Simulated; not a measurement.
Isolated molecules relaxed with PBE0-D4/def2-TZVP; ΔE leaves out vibrations. CCSD(T)/CBS adds triple-zeta CCSD(T) − MP2 to the extrapolated MP2 energy (def2 sets, frozen cores). This one scheme is used for every species. Functionals use def2-TZVPP. Each species was taken in one conformer, which may not be the lowest.

Consider the ligand exchange at the Si–C bond: `BC[SiH]1CC1` + H₂S → `S[SiH]1CC1` + `BC`.

```json
{"level": "B2PLYP", "ΔE (kJ/mol)": "-43.9"}
{"level": "PBE", "ΔE (kJ/mol)": "-35.3"}
{"level": "r2SCAN", "ΔE (kJ/mol)": "-37.7"}
{"level": "r2SCAN0", "ΔE (kJ/mol)": "-40.4"}
{"level": "CCSD(T)/def2-SVP", "ΔE (kJ/mol)": "-35.8"}
{"level": "HF/def2-TZVPP", "ΔE (kJ/mol)": "-63.7"}
{"level": "HF/def2-QZVPP", "ΔE (kJ/mol)": "-63.2"}
{"level": "HF/CBS(def2)", "ΔE (kJ/mol)": "-63.1"}
```

Task: What does CCSD(T)/CBS give? (An estimate is asked.)

Result: Computed: -38.8 kJ/mol. The listed levels differ from it by -5.1, 3.5, 1.1, -1.6, 3.0, -24.9, -24.4, -24.3 kJ/mol.

Largest T1 diagnostic among the species: 0.012.

In def2-TZVPP, CCSD(T) changes the Hartree–Fock value by +27.1 kJ/mol (the triples alone add +4.0 kJ/mol) and MP2 changes it by +25.7 kJ/mol. From PBE to PBE0 (25 % exact exchange), in def2-TZVPP and without D4, ΔE moves by −4.2 kJ/mol.

CCSD(T)/CBS has its own doubt, a few kJ/mol and more with outer-core shells, so smaller differences from it don't rank the levels.

Wall-clock times of runs on species here (3 to 14 atoms): CCSD(T)/def2-SVP single point (4 runs), 0.15 to 6 s each; PBE0-D4/def2-TZVP vibrational analysis (4 runs), 2.9 s to 4.2 min each. They ran on 2 to 4 threads of Intel Xeon at 2.6 GHz or virtual AMD Turin (where recorded). Some hosts were shared with other jobs. The program was a development build.
